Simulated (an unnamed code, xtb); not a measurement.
One start relaxed at several levels (xtb for GFN2-xTB, else the unnamed code in def2-TZVP; the unnamed code runs restricted): C2H9FSi2 (intended: SMILES C[SiH2][C@@H](F)[SiH3]), every atom displaced at random, sigma 0.10 A.

```xyz
14

C      0.5335     1.7967    -1.5811
Si     0.6826     0.0448    -0.7601
C     -0.5152     0.1431     0.8233
F     -1.6979     0.1915     0.2594
Si    -0.6477    -1.5390     1.6128
H      1.1463     1.9370    -2.4419
H      0.6376     2.5194    -0.7509
H     -0.4956     1.9755    -1.8766
H      0.0710    -0.8275    -1.7592
H      1.7696    -0.3269    -0.2556
H     -0.1981     0.7034     1.4943
H      0.8850    -2.0477     1.9192
H     -1.2842    -1.7123     2.7246
H     -0.8869    -2.8579     0.5918
```
Charge 0, spin multiplicity 1.

Bonds are judged by distance (1.2 times the sum of covalent radii, 1.32 for bridging hydrogen, 1.5 where pieces are held stiffly; atoms across a flat four-ring of two O, N, S or halogen bridges, and doubly bridged s-block atoms, are not joined).

| level | first stationary point | lowering from it (kcal/mol) | final structure | point group | C–F bonds (Å) | C–Si bonds (Å) | C–H bonds (Å) | lowest mode (cm⁻¹) | rough cost (core-s, shared machine) |
|---|---|---|---|---|---|---|---|---|---|
| GFN2-xTB | minimum | 0.0 | same bonds | C1 | 1.406 | 1.896 to 1.921 | 1.086 to 1.096 | 43 | - |
| PBE | minimum | 0.0 | same bonds | C1 | 1.434 | 1.878 to 1.910 | 1.099 to 1.106 | 49 | 500 |
| PBE0 | minimum | 0.0 | same bonds | C1 | ___ | ___ | ___ | 50 | 1000 |

Task: Estimate the withheld PBE0 entries.

Result: 
- PBE0, C–F bonds (Å): 1.412
- PBE0, C–Si bonds (Å): 1.867 to 1.898
- PBE0, C–H bonds (Å): 1.092 to 1.099

GFN2-xTB: Another start, with the methyl carbon and the fluorine exchanged, ends 4.31 kcal/mol lower at this level (rearranged to FSiH2–CH=CH–SiH3 + H2, closest contact H···H 2.82 Å; C1).
